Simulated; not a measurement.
(CuMe)2 ring (C₂H₆Cu₂). Total charge 0; singlet. Geometry relaxed at PBE0-D4/def2-SVP.

Cartesian coordinates in Å:
```
Cu 0.500 0.769 0.516
C -0.283 -1.211 1.410
Cu -0.560 -0.876 -0.547
C 0.292 1.228 -1.407
H 0.319 -2.119 1.576
H -1.247 -1.338 1.930
H 0.248 -0.434 2.043
H -0.303 2.145 -1.553
H 1.265 1.368 -1.908
H -0.231 0.470 -2.061
```

Q: Estimate the harmonic wavenumbers at RKS PBE0-D4/def2-SVP (unscaled). Is this a minimum?

A: 48i, 107, 142, 197, 212, 254, 465, 480, 537, 572, 613, 636, 1194, 1209, 1370, 1380, 1438, 1448, 2768, 2797, 3075, 3080, 3147, 3152 cm⁻¹. No: 1 imaginary mode, a saddle point. Zero-point energy 181.1 kJ/mol. Run time 98 s (4 threads of Arm Neoverse V2 on a shared host).
